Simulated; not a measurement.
Values are calculated unless marked as measured or tabulated.
Problem. These are the eigenvalues of the occupied orbitals of an atom or ion with whole-number occupations (eV). Level of theory: Dirac Kohn-Sham, BLYP, spin-unpolarised, spherical densities, finite nucleus; Fermi nuclear charge, rms radius of each element as measured or else 0.836 A^(1/3) + 0.57 fm (a radial shooting solver on a logarithmic mesh with Libxc functionals).

orbital  eigenvalue
1s1/2     -133052.2
2s1/2     -26426.13
2p1/2     -25612.90
2p3/2     -20609.86
3s1/2     -7727.938
3p1/2     -7350.151
3p3/2     -6175.622
3d3/2     -5577.729
3d5/2     -5346.142
4s1/2     -2918.062
4p1/2     -2743.064
4p3/2     -2416.230
4d3/2     -2138.293
4d5/2     -2077.676
4f5/2     -1715.257
4f7/2     -1697.975

Which element is it, and in what charge state? The configuration may be excited. Open shells, if any, fill j = l - 1/2 first.

Solution. Z = 97, berkelium, charge +38: Bk38+ in [Kr] 4d10 4f13. The list shows which subshells hold electrons but not how many an open one holds; the 1s level, -4889.6 hartree, gives Z - s = 98.9 by -(Z - s)^2/2, which with screening and relativity narrows Z to a few neighbours, and the depths of the outer levels then fix element, charge and occupations together.

The run behind this took 0.12 s of wall time on one thread (processor not recorded).
